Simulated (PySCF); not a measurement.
States of one metal complex from SC-NEVPT2 in the d shell, PySCF, above the ground state:

```tsv
2S+1	degeneracy	energy / cm⁻¹	f (electric dipole)
6	1	0	–
4	1	23987	–
4	2	23993	–
4	2	27717	–
4	1	27717	–
4	2	29448	–
4	1	29454	–
4	2	32787	–
4	1	32788	–
2	1	33436	–
2	2	33447	–
4	2	35349	–
```

Q: Which of these complexes, all computed at model or optimised geometries, gave the data?
A. [Fe(H2O)5]3+ (d5, trigonal bipyramidal)
B. cis-MnF2(NH3)4 (d5, octahedral)
C. Fe(NH2)3 (d5, trigonal planar)
D. [Fe(NCO)4]- (d5, tetrahedral)

A: D. [Fe(NCO)4]- (d5, tetrahedral) has 6A1, then 4A2 (from 4T1) at 23987, 4E (from 4T1) at 23993 cm⁻¹ (NEVPT2). The others: cis-MnF2(NH3)4 (d5, octahedral) has 6A1g-like, then 4T1g-like at 20628, 4T1g-like at 20639 cm⁻¹ (NEVPT2); [Fe(H2O)5]3+ (d5, trigonal bipyramidal) has 6A, then 4B at 17792, 4A at 18468 cm⁻¹ (NEVPT2); Fe(NH2)3 (d5, trigonal planar) has 6A1', then 4E' at 23805, 4E'' at 23875 cm⁻¹ (NEVPT2).

On [Fe(NCO)4]-: NEVPT2 on the d shell alone tends to put d–d bands too high for such charged or covalently bound ions.

Time and hardware: 4 timed runs behind this (inputs of 10 to 19 atoms) took 7.9 to 46 s of wall time each, on one thread of various Arm Neoverse and Intel Xeon processors. The hosts were shared with other jobs.
